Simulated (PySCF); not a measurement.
# Löwdin shares of the frontier orbitals

Species: In(AsH3)Me3, C₃H₁₂AsIn.
Geometry (PBE0-D3(BJ)/def2-SVP, Å), atoms numbered from 1 in this order:
```
atom  x, y, z in Å
In1   -0.0126   -0.0041   -0.6951
As2    0.0190   -0.0168    2.3071
H3     0.7505    1.0918    3.0382
H4     0.6376   -1.1453    3.1091
H5    -1.2434    0.0744    3.1425
C6     2.1649    0.0127   -0.8502
H7     2.4588   -0.0861   -1.9075
H8     2.6132   -0.8306   -0.3026
H9     2.5940    0.9510   -0.4677
C10   -1.1129    1.8770   -0.8228
H11   -1.1464    2.2119   -1.8721
H12   -0.6250    2.6710   -0.2371
H13   -2.1502    1.7645   -0.4734
C14   -1.0959   -1.8856   -0.9114
H15   -2.0422   -1.8687   -0.3493
H16   -0.4964   -2.7425   -0.5695
H17   -1.3428   -2.0484   -1.9728
```

The calculation used TDDFT PBE0/def2-SVPD, vertical, gas phase, core orbitals frozen in the response, def2 core potentials past Kr in PySCF. Spin–orbit coupling is left out.

Frontier orbitals with the atoms that hold most of them (Löwdin shares over 4%, at most four atoms; ? is withheld):

| orbital | ε (eV) | atoms |
| --- | --- | --- |
| HOMO-3 | -10.35 | C14 19%, C10 18%, C6 16%, H13 9% |
| HOMO-2 | -8.21 | As2 46%, In1 10%, H5 6%, H4 6% |
| HOMO-1 | -6.76 | C6 36%, In1 19%, C14 12%, C10 10% |
| HOMO | -6.75 | C10 29%, C14 27%, In1 19%, H12 5% |
| LUMO | -0.32 | ? |
| LUMO+1 | -0.08 | As2 44%, In1 13%, H3 12%, H5 10% |
| LUMO+2 | -0.06 | As2 50%, H4 15%, H5 14%, In1 6% |

(1) Give the leading atoms of the LUMO.

(2) The HOMO–LUMO gap is 6.43 eV. Where does the response calculation put the lowest singlet, and from which orbitals?

Results:

(1) In1 (bonded to As and 3 C) 26%; As2 (bonded to In and 3 H) 24%; H5 (bonded to As) 11%; H4 (bonded to As) 11%. By element: indium 26%, arsenic 24%, hydrogen 22% or more.

(2) S1 is at 5.46 eV (f = 0.0038), 0.97 eV below the gap, made of HOMO→LUMO (55%), HOMO→LUMO+3 (30%), HOMO→LUMO+1 (9%). S1/S2 lie within about 0.01 eV of each other. 

Next come S2 at 5.47 eV (f 0.0041), HOMO-1→LUMO (54%), HOMO-1→LUMO+3 (28%), HOMO-1→LUMO+1 (11%); S3 at 5.63 eV (f 0.063), HOMO→LUMO (39%), HOMO→LUMO+3 (32%), HOMO→LUMO+1 (28%); S4 at 5.65 eV (f 0.054), HOMO-1→LUMO (41%), HOMO-1→LUMO+3 (32%), HOMO-1→LUMO+1 (25%); S5 at 5.72 eV (f 0.0046), HOMO→LUMO+2 (36%), HOMO-1→LUMO+2 (29%), HOMO→LUMO+1 (15%).

Orbitals of the list HOMO-3 to LUMO+2 that lie within 0.01 eV of each other are written together with a slash and their weights summed (≥ marks a lower bound); for degenerate orbitals outside that list single weights are arbitrary.

Löwdin shares depend on the basis, the more so with diffuse functions.

Cost: the TDDFT PBE0/def2-SVPD run behind this (17 atoms in its input) needed 42 s (wall time) on one thread of Intel Xeon 6975P-C, with a peak memory of 1 GiB. The host was shared, so the time is rough.
